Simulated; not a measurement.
Harmonic frequencies (cm⁻¹) at PBE0-D4/def2-TZVP from the program: 27, 106, 180, 277, 414, 478, 581, 632, 697, 712, 744, 776, 1228, 1444, 1448, 1988, 2126, 3052, 3128, 3158, 3459.

Q: Which molecule is it?
A. `C=[C]1[CH2][GaH]1`
B. `C[O][Ga]([F])[F]`
C. `C#[C][GaH][CH3]`
D. `[SiH3][O][GaH][SH]`

A: C.

Wall-clock times of runs on species here: PBE0-D4/def2-TZVP vibrational analysis (4 runs), 61 s to 5.2 min each. They ran on 2 to 4 threads of AMD EPYC 7R13 or Arm Neoverse V1 (where recorded), plus one NVIDIA H100 GPU for one of the runs. Some shared hosts and GPUs; development build.
